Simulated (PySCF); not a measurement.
Distorted geometries of Ce(NCS)4

Ce(NCS)4 (singlet). PySCF 2.14.0, RKS TPSS, Ce lcecp-2-SVP with ECP46, N def2-SVP, C def2-SVP, S def2-SVP; non-relativistic Hamiltonian with scalar-relativistic core potentials where named; density fitting; no spin-orbit coupling. Relaxed geometry:

```xyz
13

Ce    0.0000    0.0000    0.0000
N     1.2763    1.2763    1.2763
C     1.9801    1.9801    1.9801
S     2.8933    2.8933    2.8933
N    -1.2763   -1.2763    1.2763
C    -1.9801   -1.9801    1.9801
S    -2.8933   -2.8933    2.8933
N     1.2763   -1.2763   -1.2763
C     1.9801   -1.9801   -1.9801
S     2.8933   -2.8933   -2.8933
N    -1.2763    1.2763   -1.2763
C    -1.9801    1.9801   -1.9801
S    -2.8933    2.8933   -2.8933
```

Question: Order these distorted geometries by energy above the relaxed one, lowest first.
A.
```xyz
13

Ce    0.1224   -0.2131    0.0943
N     1.1537    0.9894    1.5488
C     1.8217    2.1387    1.8132
S     3.0203    3.0045    3.1376
N    -1.4693   -1.4959    1.1406
C    -2.0138   -1.8212    1.9526
S    -2.9961   -2.7719    2.9268
N     1.2305   -1.2837   -1.4927
C     2.1331   -1.8432   -2.1768
S     2.9005   -2.8080   -2.7918
N    -1.2714    1.3919   -1.2105
C    -1.8557    2.1152   -1.9189
S    -2.7759    2.5971   -3.0232
```
B.
```xyz
13

Ce   -0.0008    0.0303   -0.0086
N     1.3099    1.2437    1.3159
C     1.9752    1.9735    1.9719
S     2.9124    2.8859    2.8664
N    -1.2953   -1.2462    1.2883
C    -1.9815   -1.9490    2.0067
S    -2.8716   -2.8778    2.8937
N     1.2351   -1.2942   -1.2796
C     2.0213   -2.0456   -1.9967
S     2.8920   -2.8920   -2.8708
N    -1.2915    1.2797   -1.3225
C    -2.0149    1.9906   -1.9734
S    -2.8904    2.9010   -2.8912
```
C.
```xyz
13

Ce   -0.0541    0.0265   -0.0066
N     1.2790    1.2989    1.3005
C     2.0272    2.0526    1.9896
S     2.9087    2.8768    2.9049
N    -1.2908   -1.2889    1.3065
C    -2.0186   -1.9564    1.9759
S    -2.9179   -2.9223    2.8651
N     1.2970   -1.2823   -1.2183
C     1.9481   -1.9788   -2.0171
S     2.8846   -2.9342   -2.8749
N    -1.2508    1.2838   -1.3044
C    -1.9600    1.9498   -2.0014
S    -2.8523    2.8744   -2.9196
```

Answer: C (0.39 eV), B (0.53 eV), A (8.50 eV).

Question: Which forces (eV/Å) act in the one that lies 0.39 eV up?

Answer: 
```
Ce   1.44 -0.35  1.00
N    1.33  1.60  1.03
C   -4.06 -4.17 -3.61
S    2.10  2.07  2.01
N    1.29  1.62 -1.49
C   -1.29 -1.71  1.43
S    0.02  0.24 -0.11
N    0.52 -0.75 -1.43
C   -0.52  0.73  1.65
S   -0.34  0.30 -0.03
N    0.76 -0.95  0.88
C   -1.11  1.37 -1.25
S   -0.14  0.01 -0.08
```
Forces carry noise of the integration grid, about 0.01 to 0.03 eV/Å.

No frequency check is given that shows the relaxed geometry to be a minimum.

Run times: 4 timed runs behind this (inputs of 13 atoms) took 12 to 57 s of wall time each, on 4 threads of AMD EPYC 9R45 (Zen 5). The hosts were shared with other jobs.
